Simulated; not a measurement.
## Nudged elastic band run: Be$_{18}$H$_{2}$C

Input file:

```yaml
crystal:
  lattice:
    - [4.58, 0.0, 0.0]
    - [3.435, 5.949595, 0.0]
    - [0.0, 0.0, 15.58843]
  atoms:
    - { symbol: Be, position: [0.0, 0.0, 0.0641501] }
    - { symbol: Be, position: [0.5, 0.0, 0.0641501] }
    - { symbol: Be, position: [0.0, 0.3333333, 0.0641501] }
    - { symbol: Be, position: [0.5, 0.3333333, 0.0641501] }
    - { symbol: Be, position: [0.0, 0.6666667, 0.0641501] }
    - { symbol: Be, position: [0.5, 0.6666667, 0.0641501] }
    - { symbol: Be, position: [-0.15861131, 0.21964635, 0.17251829] }
    - { symbol: Be, position: [0.33573128, 0.22094806, 0.181855] }
    - { symbol: Be, position: [-0.17298195, 0.55329057, 0.17935763] }
    - { symbol: Be, position: [0.34187067, 0.55374022, 0.17987497] }
    - { symbol: Be, position: [-0.16821108, 0.89816419, 0.17880165] }
    - { symbol: Be, position: [0.32736336, 0.89063786, 0.1778331] }
    - { symbol: Be, position: [0.00352533, -0.00567688, 0.29651041] }
    - { symbol: Be, position: [0.50296757, -0.01261993, 0.28872421] }
    - { symbol: Be, position: [-0.00112719, 0.33067596, 0.29399389] }
    - { symbol: Be, position: [0.49542598, 0.33570074, 0.29575501] }
    - { symbol: Be, position: [-0.00607437, 0.66812815, 0.28935291] }
    - { symbol: Be, position: [0.49618141, 0.66977664, 0.28948283] }
    - { symbol: C, position: [0.83113303, 0.22675855, 0.37123209] }
    - { symbol: H, position: [0.95353881, 0.31814404, 0.40017717] }
    - { symbol: H, position: [0.77811339, 0.15840823, 0.42880814] }
basis:
  ecutwfc: 420.0
kpoints:
  mp_grid: { grid: [4, 3, 1] }
hamiltonian:
  xc: lda
scf:
  occupations: { method: gaussian, width: 0.1 }
  lower_state_search: "off"
neb:
  images: 7
  f_tol: 0.05
  initial_path: idpp
  max_iterations: 29
  optimiser: fire
  constraints: [{ sites: [0, 1, 2, 3, 4, 5] }]
  final_atoms:
    - { symbol: Be, position: [0.0, 0.0, 0.0641501] }
    - { symbol: Be, position: [0.5, 0.0, 0.0641501] }
    - { symbol: Be, position: [0.0, 0.3333333, 0.0641501] }
    - { symbol: Be, position: [0.5, 0.3333333, 0.0641501] }
    - { symbol: Be, position: [0.0, 0.6666667, 0.0641501] }
    - { symbol: Be, position: [0.5, 0.6666667, 0.0641501] }
    - { symbol: Be, position: [-0.15812935, 0.22040691, 0.17987497] }
    - { symbol: Be, position: [0.32701803, 0.21995726, 0.17935763] }
    - { symbol: Be, position: [-0.17263666, 0.55730455, 0.1778331] }
    - { symbol: Be, position: [0.3317889, 0.56483088, 0.17880165] }
    - { symbol: Be, position: [-0.16426874, 0.88761475, 0.181855] }
    - { symbol: Be, position: [0.34138867, 0.88631304, 0.17251829] }
    - { symbol: Be, position: [-0.00457404, 0.00236743, 0.29575501] }
    - { symbol: Be, position: [0.49887279, -0.00265735, 0.29399389] }
    - { symbol: Be, position: [-0.00381861, 0.33644333, 0.28948283] }
    - { symbol: Be, position: [0.49392561, 0.33479484, 0.28935291] }
    - { symbol: Be, position: [0.00296755, 0.65404676, 0.28872421] }
    - { symbol: Be, position: [0.50352531, 0.66098981, 0.29651041] }
    - { symbol: C, position: [1.33113301, -0.10657476, 0.37123209] }
    - { symbol: H, position: [1.45353879, -0.01518927, 0.40017717] }
    - { symbol: H, position: [1.27811337, -0.17492508, 0.42880814] }
  order_check: true
```

Run as:

```bash
$ dft run input.yaml --threads 1 --pin off --max-ram 3072MiB --backend cpu --events-out ev --progress --plain --runs-dir out
```

Output, in part (warnings, iteration lines):

```
NEB end point (image 0): max|allowed force component| = 1.503e-2 eV/Å (the criterion of neb.relax_end_points is 1.000e-2)
NEB end point (image 8): max|allowed force component| = 1.503e-2 eV/Å (the criterion of neb.relax_end_points is 1.000e-2)
NEB iter   1: max|band force component| = 7.723e0 eV/Å  barrier→ = 1.7869 eV  barrier← = 1.7869 eV  Δτ_max = 0.1114 Å  (77 SCF iters)
NEB iter   2: max|band force component| = 1.654e0 eV/Å  barrier→ = 1.0132 eV  barrier← = 1.0132 eV  Δτ_max = 0.1335 Å  (54 SCF iters)
NEB iter   3: max|band force component| = 3.377e0 eV/Å  barrier→ = 1.2723 eV  barrier← = 1.2723 eV  Δτ_max = 0.0134 Å  (53 SCF iters)
NEB iter   4: max|band force component| = 2.784e0 eV/Å  barrier→ = 1.1619 eV  barrier← = 1.1619 eV  Δτ_max = 0.0243 Å  (41 SCF iters)
NEB iter   5: max|band force component| = 2.088e0 eV/Å  barrier→ = 0.9950 eV  barrier← = 0.9950 eV  Δτ_max = 0.0332 Å  (47 SCF iters)
NEB iter   6: max|band force component| = 1.456e0 eV/Å  barrier→ = 0.8566 eV  barrier← = 0.8566 eV  Δτ_max = 0.0414 Å  (48 SCF iters)
NEB iter   7: max|band force component| = 1.756e0 eV/Å  barrier→ = 0.8172 eV  barrier← = 0.8172 eV  Δτ_max = 0.0016 Å  (48 SCF iters)
NEB iter   8: max|band force component| = 1.703e0 eV/Å  barrier→ = 0.8124 eV  barrier← = 0.8124 eV  Δτ_max = 0.0032 Å  (28 SCF iters)
[... lines left out ...]
NEB iter  29: max|band force component| = 3.112e-1 eV/Å  barrier→ = 0.2960 eV  barrier← = 0.2960 eV  CI = image 5  Δτ_max = 0.0159 Å  (40 SCF iters)
Error: NEB band did not converge after 29 iterations: max|band force component| = 3.11e-1 eV/Å (threshold 5.0e-2); raise `neb.max_iterations` in a new run, which can start from the last band evaluated (`neb.initial_path`, with `crystal.atoms` and `neb.final_atoms` set to its first and last images), …
```

It did not converge within its limit. The band didn't meet its force threshold, so its energies are provisional: the largest band force was still 0.31 eV/Å, and over the last iterations the top moved between 0.30 and 0.32 eV. Limits of this set-up: coarse k mesh, thin slab, slab without dipole correction.

Final band (atoms are numbered from 1 in the order of the input):

| image | path coordinate (Å) | energy (eV) | Be15–C19 (Å) | Be16–C19 (Å) | Be14–C19 (Å) |
| --- | --- | --- | --- | --- | --- |
| 0 | 0.00 | 0.000 | 1.76 | 1.78 | 2.96 |
| 1 | 0.54 | 0.071 | 1.77 | 1.85 | 2.75 |
| 2 | 1.09 | 0.234 | 1.78 | 2.11 | 2.37 |
| 3 | 1.62 | 0.293 | 1.81 | 2.55 | 2.04 |
| 4 | 2.16 | 0.260 | 1.89 | 2.91 | 1.87 |
| 5 | 2.69 | 0.296 | 2.10 | 3.15 | 1.81 |
| 6 | 3.23 | 0.248 | 2.43 | 3.37 | 1.77 |
| 7 | 3.77 | 0.070 | 2.75 | 3.58 | 1.76 |
| 8 | 4.31 | 0.000 | 2.93 | 3.69 | 1.76 |

Time of the run: 28 min on 1 thread of Arm Neoverse V1, with other jobs on the host, peak memory 0.95 GiB.
